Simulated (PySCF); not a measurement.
H2Sb, charge +1, singlet, geometry from GFN2-xTB (a state made from the parent by changing its charge) (core potentials on Sb). Base run: PySCF with R2SCAN/def2-TZVP.

Input for PySCF:
```python
from pyscf import gto, scf, dft

mol = gto.M(
    atom='''
Sb    0.00091529    0.04574701    0.00212934
H    -1.22925300   -1.14346040   -0.03197396
H     1.18257339   -1.18963699   -0.07662236
''',
    basis='def2-tzvp',
    ecp={'Sb': 'def2-tzvp'},
    charge=1,
    verbose=4,
)

mf = dft.RKS(mol)
mf.xc = 'r2scan'
mf.kernel()
```

Variants of this job, named by their change:

```tsv
change	ΔE vs base (µEh)	SCF cycles	outcome
base	0.0	9	converged
DIIS = ADIIS	0.0	11	converged
level_shift = 1.0 (with mf.max_cycle = 100)	0.0	29	converged
conv_tol = 1e-12	0.0	11	converged
diis = off; damp = 0.3 (with mf.diis_start_cycle = 200; with mf.max_cycle = 150)	0.0	18	converged
init_guess = vsap	-	-	input refused
level_shift = 0.1 (with mf.max_cycle = 100)	0.0	9	converged
diis_space = 4	0.0	9	converged
conv_tol = 1e-6	0.0	7	converged
init_guess = atom	0.0	8	converged
conv_tol_grad = 1e-7	0.0	11	converged
solver = newton; init_guess = 1e	0.0	-	converged
conv_tol = 1e-4	0.2	6	converged
```

- init_guess = vsap: ended with `AssertionError: ECP or PP not supported`
